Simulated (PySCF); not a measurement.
A series of derivatives of [SiH3]O[SiH2][SiH3]

Parent skeleton `[SiH3:1][O:2][SiH2:3][SiH3:4]`; one hydrogen on atom 4 is replaced by X. Hydrogens on one atom are averaged.

[PySCF 2.14.0 with density-fitted response routines: NMR shieldings at PBE0/pcSseg-1/GIAO; GFN2-xTB structure; rapidly exchanging positions averaged; no solvent; one conformer; non-relativistic]

Referencing at the same level of theory: 29Si (σ = 349.16 ppm) and 1H (σ = 31.72 ppm) against TMS; 17O (σ = 336.08 ppm) vs H2O.

Parent (X = H): Si1 -42.9, O2 -15.9, Si3 -28.1, Si4 -121.0, H(Si1) 5.07, H(Si3) 5.66, H(Si4) 3.42 ppm. Effects are Δδ = δ(X) − δ(H), positive for deshielding.

(1) Give Δδ (ppm) for X = allyl, nPr, COCF3, SH, N=CH2, OCOCH3, iPr.

(2) Which position responds most, and to which substituents?

Answers

(1) 
```tsv
X	SMILES	Si1	O2	Si3	Si4	H(Si1)	H(Si3)	H(Si4)
allyl	C=CC[SiH2][SiH2]O[SiH3]	-0.5	-2.0	-1.4	+46.6	-0.04	+0.08	+0.65
nPr	CCC[SiH2][SiH2]O[SiH3]	-1.2	+2.5	-1.5	+41.0	-0.02	+0.02	+0.65
COCF3	O=C([SiH2][SiH2]O[SiH3])C(F)(F)F	+2.7	+9.7	-0.7	+32.3	+0.04	+0.13	+1.05
SH	[SiH3]O[SiH2][SiH2]S	+2.7	+4.9	-5.9	+51.9	-0.06	-0.24	+1.47
N=CH2	C=N[SiH2][SiH2]O[SiH3]	-0.6	+3.0	-2.6	+60.5	-0.04	-0.08	+2.03
OCOCH3	CC(=O)O[SiH2][SiH2]O[SiH3]	-4.2	+27.2	-28.2	+84.4	-0.09	-0.17	+1.63
iPr	CC(C)[SiH2][SiH2]O[SiH3]	+0.1	+1.8	-0.4	+61.9	-0.01	+0.05	+0.48
```

(2) Si4: from +32.3 ppm with COCF3 to +84.4 ppm with OCOCH3.

Experimental scales use liquid or dissolved standards, which lie at an offset from isolated H2O (liquid H2O: subtract about 36 ppm).

Cost: 8 timed runs behind this (PBE0/pcSseg-1 NMR shielding; inputs of 12 to 21 atoms) took 17 to 89 s of wall time each (median 69 s), on one thread of Arm Neoverse N1. The hosts were shared, so the times are rough.
